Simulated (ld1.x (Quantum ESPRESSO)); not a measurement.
# Cutoff test, cobalt, TM

ld1.x (Quantum ESPRESSO) 7.5 input, shortened:

```
&input
   title='Co', zed=27., rel=1, dft='PZ', iswitch=3,
   config='[Ar] 3d7 4s1 4p0'
 /
 &inputp
   pseudotype=2, tm=.true., lloc=-2, rcloc=1.40,
   nlcc=.false.
 /
3
4S  1  0   1.00   0.00  2.25  2.25  0.0
4P  2  1   0.00   0.00  2.10  2.10  0.0
3D  3  2   7.00   0.00  1.75  1.75  0.0
 &test
   configts(1)='3d7 4s1 4p0'
 /
```

The pseudo-atom Hamiltonian at the reference potential is diagonalised in spherical Bessel functions j_l(qr) that vanish at 20 bohr, with q² up to the cutoff. All-electron valence levels (Ry): 4s -0.9614, 4p -0.5645, 3d -1.2704.

Task: How do the lowest levels (Ry) of each channel move with the cutoff, and are there ghosts?

Result:

| cutoff (Ry) | s #1 | p #1 | d #1 | f #1 | f #2 | Σ f·Δε (mRy) |
| --- | --- | --- | --- | --- | --- | --- |
| 8 | -0.9562 | -0.5631 | -0.2343 | -0.0509 | 0.0474 | 7258.2 |
| 15 | -0.9593 | -0.5639 | -0.2561 | -0.0509 | 0.0474 | 7102.3 |
| 30 | -0.9613 | -0.5645 | -0.3846 | -0.0509 | 0.0474 | 6200.7 |
| 45 | -0.9613 | -0.5645 | -0.8825 | -0.0509 | 0.0473 | 2715.8 |
| 60 | -0.9614 | -0.5645 | -1.1993 | -0.0509 | 0.0473 | 497.8 |
| 90 | -0.9614 | -0.5645 | -1.2695 | -0.0509 | 0.0473 | 6.2 |
| 140 | -0.9614 | -0.5645 | -1.2703 | -0.0509 | 0.0473 | 1.3 |
| 200 | -0.9614 | -0.5645 | -1.2704 | -0.0509 | 0.0473 | 0.0 |
| 400 | -0.9614 | -0.5645 | -1.2704 | -0.0509 | 0.0473 | 0.0 |

Result: no extra level below or beside the all-electron valence levels (s, p, d, f tested); 10 mRy is reached at 90 Ry and 1 mRy at 160 Ry.

Run time: the run behind this needed 3 s (wall time) on one thread (processor not recorded).
